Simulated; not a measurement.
Reactions of BBrH₂ (`BBr`).

Program: an electronic-structure code. Geometries: PBE0-D4/def2-TZVP. ΔE: electronic, gas phase. CCSD(T)/CBS is the MP2 limit (def2-TZVPP, def2-QZVPP) plus CCSD(T) − MP2 in def2-TZVPP, frozen cores. This one scheme is used for every species. Functionals use def2-TZVPP. For Br outer-core shells are correlated without core-valence functions, which leaves a few kJ/mol of doubt a bond. Scalar relativity is left out up to krypton. Each species was taken in one conformer, which may not be the lowest.

| reaction | ωB97X-V (eV) | PBE0-D4 (eV) | PBE-D4 (eV) | MP2/CBS(def2) (eV) | CCSD(T)/CBS(def2) (eV) |
| --- | --- | --- | --- | --- | --- |
| `BBr` + `C=CCN` → `BNCC=C` + HBr | -0.80 | -0.81 | -0.83 | -0.75 | -0.77 |
| `BBr` + `F[SiH](F)[SiH3]` → `B[Si](F)(F)[SiH3]` + HBr | 1.17 | 1.16 | 1.14 | 1.33 | 1.23 |
| `BBr` + `C[SiH](N)Cl` → `BC[SiH](N)Cl` + HBr | 0.72 | 0.72 | 0.72 | 0.78 | 0.75 |
| `BBr` + `OBF` → `BOBF` + HBr | -0.29 | -0.23 | -0.20 | -0.22 | -0.26 |
| `BBr` + `C=C([SiH3])S` → `BSC(=C)[SiH3]` + HBr | -0.19 | -0.25 | -0.27 | -0.19 | -0.20 |

Largest T1 diagnostic: 0.014, for `BSC(=C)[SiH3]`.

Wall times of runs on species here: PBE0-D4/def2-TZVP vibrational analysis (10 runs), 3.5 s to 2.9 min each. They ran on 2 to 4 threads of various AMD EPYC and Arm Neoverse processors (where recorded), plus one NVIDIA H100 GPU for one of the runs. Some shared hosts and GPUs; development build.
